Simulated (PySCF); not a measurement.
An unknown is described by computed data only.

Formula: C4H3F3O2.

* NMR, other nuclei: isotropic shieldings of nuclei other than C and H, by class: -334 (1 O), 325 (1 O), 261 (3 F) ppm [GIAO PBE0/pcSseg-1]
* 13C NMR: chemical shifts (computed TMS as zero) by class: 200.9 (1 C), 130.9 (1 C), 102.9 (1 C), 96.2 (1 C) ppm [GIAO PBE0/pcSseg-1]
* 1H NMR: chemical shifts (computed TMS as zero) by class: 5.80 (1 H), 5.65 (1 H), 5.51 (1 H) ppm [GIAO PBE0/pcSseg-1]
* Triplet: lowest triplet excitation (Tamm–Dancoff): 3.83 eV [TDA CAM-B3LYP/def2-SVPD]
* Polarisability: 53.7 au [CAM-B3LYP/def2-SVPD]
* Rotational structure: rotational constants A, B, C: 2.698, 1.430, 1.156 GHz [GFN2-xTB]
* Couplings: largest of the computed one-bond spin–spin couplings (means over like bonds): 19F–13C -351.3 (×3), 13C–1H +165.1, 13C–1H +157.5, 13C–1H +156.8 Hz [B3LYP/pcJ-1, spin–dipole term left out for some pairs]
* UV, strongest line: among the 8 lowest singlet transitions: S6 at 8.02 eV (155 nm, f = 0.044) [TDDFT CAM-B3LYP/def2-SVPD]
* Dipole: 2.40 D [CAM-B3LYP/def2-SVPD]

Gas-phase values; electronic properties from PySCF, density fitting. Levels stand in brackets. Isolated species at its GFN2-xTB geometry, gas phase. NMR values are class means; diastereotopic atoms form classes of their own.

Question: What is the compound? Reason from the data.

Answer: Numbering: `[O:1]=[C:2]1[CH2:3][O:4][C@@H:5]1[C:6]([F:7])([F:8])[F:9]`. Its formula, C4H3F3O2, gives 2 degrees of unsaturation: 1 ring and 1 π bond in the structure found. 4 carbons fall into 4 classes; from least to most shielded: ketone carbonyl carbon [C2] (200.9 ppm), CF3 carbon [C6] (130.9 ppm), ring sp3 carbon bound to oxygen [C5] (102.9 ppm), ring sp3 carbon bound to oxygen [C3] (96.2 ppm). Hydrogen classes from least to most shielded: 1 H on an sp3 carbon bound to oxygen, C3 (5.80 ppm), 1 H on an sp3 carbon bound to oxygen, C3 (5.65 ppm), 1 H on an sp3 carbon bound to oxygen, C5 (5.51 ppm). The other shieldings belong to: -334 ppm, ketone oxygen [O1]; 325 ppm, cyclic ether oxygen [O4]; 261 ppm, fluorine of a CF3 group [F7/F8/F9]. The couplings run between: -351.3 Hz, fluorine of a CF3 group [F7] and CF3 carbon [C6] (with 2 like pairs); +165.1 Hz, sp3 carbon bound to oxygen [C5] and its hydrogen; +157.5 Hz, sp3 carbon bound to oxygen [C3] and its hydrogen; +156.8 Hz, sp3 carbon bound to oxygen [C3] and its hydrogen. The optimised geometry has point group C1 and is an asymmetric top. Structure: `O=C1CO[C@@H]1C(F)(F)F`. Computed isomers that give other values at the same levels: `COC(=O)C(F)=C(F)F` (static isotropic polarisability: 59.9 au); `C=C(C=O)OC(F)(F)F` (13C chemical shifts (computed TMS as zero) by class: 189.8 (1 C), 156.6 (1 C), 130.3 (1 C), 111.6 (1 C) ppm); `O=C1OC[C@H]1C(F)(F)F` (13C chemical shifts (computed TMS as zero) by class: 164.3 (1 C), 132.4 (1 C), 61.6 (1 C), 60.6 (1 C) ppm). The assignments are read from this structure; whether some other isomer fits the data as well wasn't checked. The mirror image fits equally.

The values belong to the conformer `[O:1]=[C:2]1[CH2:3][O:4][C@@H:5]1[C:6]([F:7])([F:8])[F:9]`: O4–C5–C6–F7 -53°.

Wall-clock times with 12 atoms in the input: PBE0/pcSseg-1 NMR shielding (3 runs), 21 to 61 s each; TDDFT CAM-B3LYP/def2-SVPD (2 runs), 38 to 46 s each; B3LYP/pcJ-1 indirect spin-spin coupling, 65 s. They ran on one thread of Arm Neoverse V1 or Intel Xeon at 2.5 GHz (where recorded). This isn't a like-for-like benchmark. Some hosts were shared with other jobs, which can slow a run.
